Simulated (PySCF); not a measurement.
Which setting was changed?

Settings: PySCF, density fitting, no solvent, no relativity; the PBE0-D3(BJ)/def2-SVP geometry of a molecule is the same in every run. Shieldings use GIAOs. All basis functions are spherical. Starting from PBE0/pcSseg-1, one thing was changed at a time: the basis to def2-SVP, the basis to 6-31G, the basis to pcSseg-0.

Changes against PBE0/pcSseg-1 in 5 molecules:

```csv
molecule,changed to,mean 13C shielding (ppm),mean 1H shielding (ppm),HOMO energy (eV)
CCC1CCCCC1,def2-SVP,+11.4,+0.17,+0.05
CCC1CCCCC1,6-31G,+16.6,+1.09,+0.20
CCC1CCCCC1,pcSseg-0,+10.2,+1.61,-0.13
C[C@@H]1CCCC[C@H]1C,def2-SVP,+11.3,+0.16,+0.05
C[C@@H]1CCCC[C@H]1C,6-31G,+16.4,+1.08,+0.21
C[C@@H]1CCCC[C@H]1C,pcSseg-0,+9.8,+1.57,-0.13
CC1(C)CCCCC1,def2-SVP,+11.2,+0.15,+0.05
CC1(C)CCCCC1,6-31G,+16.1,+1.08,+0.20
CC1(C)CCCCC1,pcSseg-0,+9.4,+1.56,-0.12
C[C@@H]1CCC[C@H](C)C1,def2-SVP,+11.3,+0.15,+0.05
C[C@@H]1CCC[C@H](C)C1,6-31G,+16.5,+1.06,+0.20
C[C@@H]1CCC[C@H](C)C1,pcSseg-0,+9.8,+1.54,-0.14
CC(C)C1CCCC1,def2-SVP,+11.2,+0.16,+0.06
CC(C)C1CCCC1,6-31G,+15.6,+1.09,+0.18
CC(C)C1CCCC1,pcSseg-0,+8.7,+1.53,-0.05
```

For `C[C@H]1CC[C@H](C)CC1` the PBE0/pcSseg-1 run gave mean 13C shielding 151.2 ppm, mean 1H shielding 30.23 ppm, HOMO energy -8.20 eV. The changed runs lost their labels:

```
run  mean 13C shielding (ppm)  mean 1H shielding (ppm)  HOMO energy (eV)
  A                     161.0                    31.78             -8.32
  B                     167.8                    31.29             -7.99
  C                     162.5                    30.39             -8.14
```

Q: Which run belongs to which change?

A: A: pcSseg-0; B: 6-31G; C: def2-SVP.

```
run  change of mean 13C shielding (ppm), here / mean of the others  change of mean 1H shielding (ppm), here / mean of the others  change of HOMO energy (eV), here / mean of the others  next best match
  A                                                    +9.8 / +9.6                                                 +1.55 / +1.56                                          -0.12 / -0.11            6-31G
  B                                                  +16.6 / +16.2                                                 +1.06 / +1.08                                          +0.21 / +0.20         pcSseg-0
  C                                                  +11.3 / +11.3                                                 +0.16 / +0.16                                          +0.06 / +0.05            6-31G
```

Each run is given to the change whose mean effect on the other molecules lies nearest, every quantity measured in units of its scatter between molecules.

Q: Would one quantity have been enough? Give each run to the change with the nearest mean effect on that quantity alone.

A: mean 13C shielding: 3 of 3 runs rightly; mean 1H shielding: 3 of 3 runs rightly; HOMO energy: 3 of 3 runs rightly.

Only sets that this rule tells apart clearly are shown.

Wall-clock times with 24 atoms in the input: PBE0/pcSseg-0 NMR shielding (6 runs), 8.9 to 19 s each; PBE0/6-31G NMR shielding (6 runs), 12 to 18 s each; PBE0/def2-SVP NMR shielding (6 runs), 21 to 50 s each; PBE0/pcSseg-1 NMR shielding (6 runs), 32 to 60 s each. They ran on one thread of Intel Xeon Platinum 8375C or Intel Xeon Platinum 8488C (where recorded). The times give a sense of scale, and aren't a controlled comparison. Some hosts were shared with other jobs, which can slow a run.
